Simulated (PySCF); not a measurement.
Members of one series of related molecules.

All values: B3LYP/def2-SVPD (PySCF) at PBE0-D3(BJ)/def2-SVP geometries, gas phase, one conformer each. Core orbitals are frozen in the response; Δα² is half the sum of the squared differences of the principal polarisabilities. The calculation is non-relativistic, for selenium too.

Question: Rank by vertical ionisation energy (ΔSCF), highest first.
A. `[AlH3-][P@+]12CC[C@H](CC1)C2`
B. `S=[P@]12CC[C@H](CC1)C2`
C. `[Se]=[P@]12CC[C@H](CC1)C2`
D. `[BH3-][P@+]12CC[C@H](CC1)C2`

Answer: D (9.82 eV), A (9.30 eV), B (8.25 eV), C (7.88 eV).

Question: Rank by HOMO–LUMO gap, lowest first.
A. `[BH3-][P@+]12CC[C@H](CC1)C2`
B. `S=[P@]12CC[C@H](CC1)C2`
C. `C1C[P@+]2([AlH3-])C[C@H]1CC2`
D. `C1[P@]2(=[Se])C[C@H](C1)CC2`

Answer: D (5.57 eV), B (6.03 eV), C (6.91 eV), A (7.67 eV).

Question: Rank by HOMO energy, highest first.
A. `C1C[C@H]2C[P@@]1(CC2)=[Se]`
B. `S=[P@]12CC[C@H](CC1)C2`
C. `[AlH3-][P@+]12CC[C@H](CC1)C2`
D. `[BH3-][P@+]12CC[C@H](CC1)C2`

Answer: A (-5.75 eV), B (-6.12 eV), C (-7.17 eV), D (-7.75 eV).

All values together:

```tsv
SMILES	formula	μ (D)	HOMO (eV)	LUMO (eV)	α (Å³)	Δα (Å³)	electrons	α per electron (Å³)	ΔSCF removal energy (eV)
[BH3-][P@+]12CC[C@H](CC1)C2	C6H14BP	5.58	-7.75	-0.08	16.09	4.00	70	0.230	9.82
[AlH3-][P@+]12CC[C@H](CC1)C2	C6H14AlP	6.30	-7.17	-0.27	18.73	5.26	78	0.240	9.30
[Se]=[P@]12CC[C@H](CC1)C2	C6H11PSe	5.47	-5.75	-0.18	18.13	6.79	96	0.189	7.88
S=[P@]12CC[C@H](CC1)C2	C6H11PS	5.30	-6.12	-0.09	16.62	5.44	78	0.213	8.25
```

Time and hardware: 4 timed runs behind this (TDDFT B3LYP/def2-SVPD; inputs of 19 to 22 atoms) needed 2.7 to 7.4 min of wall time each, on one thread of Arm Neoverse V1 or Arm Neoverse V2. The hosts were shared with other jobs.
